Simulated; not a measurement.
Values are calculated unless marked as measured or tabulated.
Fl, 114 electrons, occupied as [Rn] 5f14 6d10 7s2 7p2 (a chosen configuration; the ground configuration is not known). Level of theory: Dirac Kohn-Sham, PW91, spin-unpolarised, spherical densities, finite nucleus; open shells fill j = l - 1/2 first; Fermi nuclear charge, rms radius 6.1 fm (estimated from 0.836 A^(1/3) + 0.57 fm) (a radial shooting solver on a logarithmic mesh with Libxc functionals).

Unscreened Slater integrals over Kohn-Sham orbitals (hartree). Large and small components are both included. Empty in this configuration: 7p3/2.

F0(7p1/2,7p1/2): 0.32171
F0(7p1/2,6d5/2): 0.38695
G3(7p1/2,6d5/2): 0.085263
F0(7p1/2,7s1/2): 0.35677
G1(7p1/2,7s1/2): 0.23052
F0(7p1/2,6d3/2): 0.39250
G1(7p1/2,6d3/2): 0.10080
F0(7p1/2,7p3/2): 0.24333
G2(7p1/2,7p3/2): 0.096588
F0(6d5/2,6d5/2): 0.55943
F2(6d5/2,6d5/2): 0.29601
F4(6d5/2,6d5/2): 0.19824
F0(6d5/2,7s1/2): 0.45922
G2(6d5/2,7s1/2): 0.16524
F0(6d5/2,6d3/2): 0.58015
F2(6d5/2,6d3/2): 0.30649
G2(6d5/2,6d3/2): 0.30447
G4(6d5/2,6d3/2): 0.20449
F0(6d5/2,7p3/2): 0.26518
F2(6d5/2,7p3/2): 0.071052
G1(6d5/2,7p3/2): 0.029231
G3(6d5/2,7p3/2): 0.022599
F0(7s1/2,7s1/2): 0.40771
F0(7s1/2,6d3/2): 0.46892
G2(7s1/2,6d3/2): 0.14453
F0(7s1/2,7p3/2): 0.25637
G1(7s1/2,7p3/2): 0.086983
F0(6d3/2,6d3/2): 0.60368
F2(6d3/2,6d3/2): 0.32117
F0(6d3/2,7p3/2): 0.26683
F2(6d3/2,7p3/2): 0.064935
G1(6d3/2,7p3/2): 0.020892
G3(6d3/2,7p3/2): 0.017409
F0(7p3/2,7p3/2): 0.20485
F2(7p3/2,7p3/2): 0.10417

The run behind this needed 0.3 s (wall time) on one thread (processor not recorded).
